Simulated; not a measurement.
Correlation energies of CH$_{9}$BSSi$_{2}$, SMILES `BC([SiH3])S[SiH3]` by basis set

```xyz
14

B     0.9320   -1.9813   -0.5160
C     0.5236   -0.5617   -0.1173
Si   -0.9967   -0.9147    0.9956
S    -0.0447    0.4938   -1.4931
Si    0.0693    2.4330   -0.6206
H     1.5501   -2.6422    0.2678
H     0.5641   -2.4633   -1.5459
H     1.2522   -0.0568    0.5247
H    -0.5859   -1.6071    2.2459
H    -1.9628   -1.7602    0.2522
H    -1.6205    0.3858    1.3347
H     1.4316    2.6525   -0.0641
H    -0.9157    2.6475    0.4712
H    -0.1965    3.3747   -1.7350
```

The species carries charge 0 and has multiplicity 1. The structure was optimised at the PBE0-D4/def2-TZVP level. It is one conformer, not always the lowest. Frozen core, restricted reference, the Gaussian-basis code of the program. CBS rows extrapolate triple and quadruple zeta; past MP2 they add the triple-zeta difference.

| basis | HF (Eh) | MP2 corr. | CCSD corr. | (T) | CCSD(T) total |
| --- | --- | --- | --- | --- | --- |
| def2-TZVPP | ? | -0.70988 | ? | ? | ? |
| def2-QZVPP | -1043.27239 | -0.76179 | – | – | – |
| CBS(def2) | ? | -0.80023 | -0.87707 | as TZ | ? |

Task: Fill in the withheld values. (An estimate is asked.)

Result: the program gave: def2-TZVPP HF (Eh): -1043.23988; def2-TZVPP CCSD corr.: -0.78672; def2-TZVPP (T): -0.03262; def2-TZVPP CCSD(T) total: -1044.05922; CBS(def2) HF (Eh): -1043.27686; CBS(def2) CCSD(T) total: -1044.18655.

Wall times of runs on this molecule (14 atoms): PBE0-D4/def2-TZVPP single point, 6.5 s; MP2/def2-QZVPP single point, 43 s; PBE0-D4/def2-TZVP relaxation, 84 s; CCSD(T)/def2-TZVPP single point, 17 min. They ran on 4 threads of Arm Neoverse V1. The hosts were shared with other jobs. The program was a development build.
